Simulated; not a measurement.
Results of a calculation; reference values are marked as such.
Question: Coherent X-ray form factor from a spherical all-electron density. Level of theory: scalar-relativistic Kohn-Sham, SCAN, spin-unpolarised, spherical densities, finite nucleus; meta-GGA in the generalised Kohn-Sham scheme; Fermi nuclear charge, rms radius of each element as measured or else 0.836 A^(1/3) + 0.57 fm (a radial shooting solver on a logarithmic mesh with Libxc functionals).

sin(theta)/lambda (1/angstrom)  f0 (electrons)
0.05                                    83.642
0.1                                     82.589
0.15                                    80.900
0.2                                     78.667
0.25                                    76.003
0.3                                     73.030
0.4                                     66.640
0.5                                     60.309
0.6                                     54.544
0.8                                     45.311
1                                       38.649
1.25                                    32.419
1.5                                     27.406
2                                       19.869

The species is in the configuration that NIST lists as its ground one. Which atom or ion scatters so?

Answer: The einsteinium ion Es15+, [Hg] 5f4. Extrapolating in s^2 from the first two rows gives f0(0) = 84.0, near the electron count 84; among species with that count, the fall with angle is slower the higher Z, and the table is that of Z = 99; from so few rows the species is fixed only to a neighbour or two.

Timing: the calculation behind this needed 0.14 s of wall time on one thread (processor not recorded).
